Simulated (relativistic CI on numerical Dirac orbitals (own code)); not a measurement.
# Calculated levels, Pa71+

These numbers are calculated, not measured: Dirac-Coulomb-Breit CI, orbitals from a KLI potential per configuration, model QED, unscaled Slater integrals (own radial code, finite nucleus).

Configurations in the expansion (outside the closed core [Ne]): 3s2 3p6 3d2, 3s2 3p5 3d3, 3s 3p6 3d3, 3s2 3p6 3d 4s, 3s2 3p6 3d 4p, 3s2 3p6 3d 4d, 3s2 3p5 3d2 4s, 3s2 3p6 3d 4f, 3s2 3p5 3d2 4p, 3s2 3p5 3d2 4d, 3s2 3p6 4s2, 3p6 3d4, 3p5 3d5, 3p5 3d4 4s. Double excitations out of closed p, d and f shells are left out; levels of such configurations are missing from the list, as are those of other unlisted configurations, and high levels can miss mixing partners. These lack a partner that the ground configuration has and come out too high: 3s2 3p5 3d2 4p, 3s2 3p5 3d2 4d.

The lowest level is 3s2 3p6 3d2 3F_2, with 70 % of that term; Hund's rules for 3s2 3p6 3d2 give 3F with J = 2, in agreement.

```
No.  Configuration  Term  J   E (eV)    %  Lifetime (s)         jj configuration (%)
  1    3s2 3p6 3d2    3F  2    0.000   70                              3d3/2^2 (100)
  2    3s2 3p6 3d2    3P  0   32.873   65      2.63e-02                3d3/2^2 (100)
  3    3s2 3p6 3d2    3F  3  194.354  100      1.47e-08            3d3/2 3d5/2 (100)
  4    3s2 3p6 3d2    3P  2  208.188   50      3.16e-08            3d3/2 3d5/2 (100)
  5    3s2 3p6 3d2    1G  4  212.505   75      2.99e-05            3d3/2 3d5/2 (100)
  6    3s2 3p6 3d2    3P  1  215.592  100      2.42e-08            3d3/2 3d5/2 (100)
  7    3s2 3p5 3d3   3D°  2  360.706   28      5.02e-11         3p3/2^3 3d3/2^3 (99)
  8    3s2 3p5 3d3   3P°  1  369.631   24      3.04e-11         3p3/2^3 3d3/2^3 (98)
  9    3s2 3p5 3d3   3P°  0  373.295   50      3.30e-08         3p3/2^3 3d3/2^3 (99)
 10    3s2 3p5 3d3   3F°  3  373.819   26      1.11e-10         3p3/2^3 3d3/2^3 (99)
 11    3s2 3p6 3d2    3F  4  399.101   75      1.14e-08                3d5/2^2 (100)
 12    3s2 3p6 3d2    1D  2  411.283   47      1.10e-08                3d5/2^2 (100)
 13    3s2 3p6 3d2    1S  0  443.691   65      8.73e-09                3d5/2^2 (100)
 14    3s2 3p5 3d3   5F°  3  542.255   38      6.84e-11   3p3/2^3 3d3/2^2 3d5/2 (99)
 15    3s2 3p5 3d3   5G°  4  549.591   34      1.30e-10   3p3/2^3 3d3/2^2 3d5/2 (99)
 16    3s2 3p5 3d3   5S°  2  551.974   24      6.45e-11   3p3/2^3 3d3/2^2 3d5/2 (99)
 17    3s2 3p5 3d3   5D°  2  557.022   41      2.28e-11   3p3/2^3 3d3/2^2 3d5/2 (98)
 18    3s2 3p5 3d3   5D°  1  558.495   40      3.10e-11   3p3/2^3 3d3/2^2 3d5/2 (99)
 19    3s2 3p5 3d3   3H°  6  559.006   42      2.98e-02  3p3/2^3 3d3/2^2 3d5/2 (100)
 20    3s2 3p5 3d3   3G°  5  559.773   34      5.44e-11   3p3/2^3 3d3/2^2 3d5/2 (99)
 21    3s2 3p5 3d3   3G°  3  561.724   42      5.99e-11   3p3/2^3 3d3/2^2 3d5/2 (99)
 22    3s2 3p5 3d3   5D°  0  561.854   41      5.92e-11   3p3/2^3 3d3/2^2 3d5/2 (98)
 23    3s2 3p5 3d3   3F°  4  562.413   27      5.17e-11   3p3/2^3 3d3/2^2 3d5/2 (99)
 24    3s2 3p5 3d3   3G°  4  570.507   37      1.60e-10   3p3/2^3 3d3/2^2 3d5/2 (99)
 25    3s2 3p5 3d3   3D°  2  573.377   34      6.09e-11   3p3/2^3 3d3/2^2 3d5/2 (99)
 26    3s2 3p5 3d3   3S°  1  574.732   32      2.13e-11   3p3/2^3 3d3/2^2 3d5/2 (99)
 27    3s2 3p5 3d3   3G°  3  575.499   27      3.46e-11   3p3/2^3 3d3/2^2 3d5/2 (98)
 28    3s2 3p5 3d3   1H°  5  580.518   32      1.43e-10   3p3/2^3 3d3/2^2 3d5/2 (99)
 29    3s2 3p5 3d3   3F°  4  598.844   45      1.45e-10   3p3/2^3 3d3/2^2 3d5/2 (99)
 30    3s2 3p5 3d3   3P°  2  604.298   28      2.97e-12   3p3/2^3 3d3/2^2 3d5/2 (99)
 31    3s2 3p5 3d3   3D°  1  614.860   45      3.63e-13   3p3/2^3 3d3/2^2 3d5/2 (98)
 32    3s2 3p5 3d3   3G°  3  615.087   43      4.43e-13   3p3/2^3 3d3/2^2 3d5/2 (98)
 33    3s2 3p5 3d3   3F°  2  618.226   48      3.60e-13   3p3/2^3 3d3/2^2 3d5/2 (99)
 34    3s2 3p5 3d3   3D°  3  619.714   34      1.04e-12   3p3/2^3 3d3/2^2 3d5/2 (99)
 35    3s2 3p5 3d3   3D°  1  653.508   37      2.89e-13   3p3/2^3 3d3/2^2 3d5/2 (98)
 36    3s2 3p5 3d3   5F°  4  739.065   33      1.99e-10   3p3/2^3 3d3/2 3d5/2^2 (99)
 37    3s2 3p5 3d3   5G°  5  744.512   49      3.99e-11   3p3/2^3 3d3/2 3d5/2^2 (99)
 38    3s2 3p5 3d3   3D°  2  748.663   31      9.05e-11  3p3/2^3 3d3/2 3d5/2^2 (100)
 39    3s2 3p5 3d3   5G°  6  749.084   48      1.50e-08   3p3/2^3 3d3/2 3d5/2^2 (99)
 40    3s2 3p5 3d3   3I°  7  757.483  100      4.08e-08  3p3/2^3 3d3/2 3d5/2^2 (100)
 41    3s2 3p5 3d3   3G°  5  759.742   36      5.47e-11   3p3/2^3 3d3/2 3d5/2^2 (99)
 42    3s2 3p5 3d3   3G°  3  759.915   24      6.60e-12   3p3/2^3 3d3/2 3d5/2^2 (99)
 43    3s2 3p5 3d3   3F°  4  760.968   29      1.93e-11   3p3/2^3 3d3/2 3d5/2^2 (99)
 44    3s2 3p5 3d3   3P°  1  761.340   60      3.09e-11   3p3/2^3 3d3/2 3d5/2^2 (99)
 45    3s2 3p5 3d3   3D°  2  762.027   32      5.06e-12   3p3/2^3 3d3/2 3d5/2^2 (99)
 46    3s2 3p5 3d3   3D°  3  768.887   40      1.92e-11   3p3/2^3 3d3/2 3d5/2^2 (99)
 47    3s2 3p5 3d3   3F°  4  773.600   44      2.36e-12   3p3/2^3 3d3/2 3d5/2^2 (99)
 48    3s2 3p5 3d3   3H°  6  774.401   70      3.87e-08  3p3/2^3 3d3/2 3d5/2^2 (100)
 49    3s2 3p5 3d3   3F°  3  776.403   44      4.33e-12   3p3/2^3 3d3/2 3d5/2^2 (99)
 50    3s2 3p5 3d3   3G°  5  776.796   67      3.28e-12  3p3/2^3 3d3/2 3d5/2^2 (100)
 51    3s2 3p5 3d3   1G°  4  777.543   35      2.61e-12   3p3/2^3 3d3/2 3d5/2^2 (99)
 52    3s2 3p5 3d3   3D°  1  777.712   54      4.72e-11  3p3/2^3 3d3/2 3d5/2^2 (100)
 53    3s2 3p5 3d3   3P°  0  785.286   76      2.46e-09   3p3/2^3 3d3/2 3d5/2^2 (99)
 54    3s2 3p5 3d3   3F°  2  787.906   40      1.56e-11   3p3/2^3 3d3/2 3d5/2^2 (99)
 55    3s2 3p5 3d3   3G°  3  793.010   24      1.07e-12   3p3/2^3 3d3/2 3d5/2^2 (99)
 56    3s2 3p5 3d3   3F°  4  799.332   45      1.76e-12   3p3/2^3 3d3/2 3d5/2^2 (99)
 57    3s2 3p5 3d3   1D°  2  805.753   27      6.61e-13   3p3/2^3 3d3/2 3d5/2^2 (98)
 58    3s2 3p5 3d3   1H°  5  806.935   45      8.84e-13   3p3/2^3 3d3/2 3d5/2^2 (99)
 59    3s2 3p5 3d3   3D°  1  814.066   39      5.87e-12   3p3/2^3 3d3/2 3d5/2^2 (98)
 60    3s2 3p5 3d3   3D°  2  816.667   53      3.58e-13   3p3/2^3 3d3/2 3d5/2^2 (98)
 61    3s2 3p5 3d3   3F°  3  817.712   36      1.35e-12   3p3/2^3 3d3/2 3d5/2^2 (99)
 62    3s2 3p5 3d3   3F°  3  823.284   34      3.16e-13   3p3/2^3 3d3/2 3d5/2^2 (98)
 63    3s2 3p5 3d3   3S°  1  824.845   23      3.21e-13   3p3/2^3 3d3/2 3d5/2^2 (99)
 64    3s2 3p5 3d3   3D°  2  825.376   43      1.64e-12   3p3/2^3 3d3/2 3d5/2^2 (99)
 65    3s2 3p5 3d3   1G°  4  828.261   47      2.81e-13   3p3/2^3 3d3/2 3d5/2^2 (98)
 66    3s2 3p5 3d3   3D°  2  831.940   48      3.24e-13   3p3/2^3 3d3/2 3d5/2^2 (99)
 67    3s2 3p5 3d3   3D°  1  838.431   42      2.99e-13   3p3/2^3 3d3/2 3d5/2^2 (98)
 68    3s2 3p5 3d3   3P°  0  838.562   86      3.13e-13   3p3/2^3 3d3/2 3d5/2^2 (99)
 69    3s2 3p5 3d3   1F°  3  838.665   44      2.99e-13   3p3/2^3 3d3/2 3d5/2^2 (97)
 70    3s2 3p5 3d3   3H°  6  946.560   47      7.91e-09        3p3/2^3 3d5/2^3 (100)
```

Energies count from the lowest computed level; ° marks odd parity; lifetimes are radiative, by E1, M1, E2, M2, E3 decay to levels of this space only. Filled j subshells are mostly left out of the jj labels.

The mean weight of the leading LS term, summed over parents, in these 70 levels is 45 %, and that of the leading jj configuration (from the same eigenvectors) 99 %, so jj coupling describes them better and the LS labels are nominal.

At this charge energies of transitions that change n are usually good to better than 1 %, and those within a shell (Δn = 0) to a few per cent.

LS names give the leading component of a level, which can be under half, so a name can repeat, a term be missing and a line seem to break the LS rules.

Cost: the run behind this needed 0.89 s of wall time on one thread of Intel Xeon 6975P-C (Granite Rapids). The host was shared with other jobs, which can slow a run.
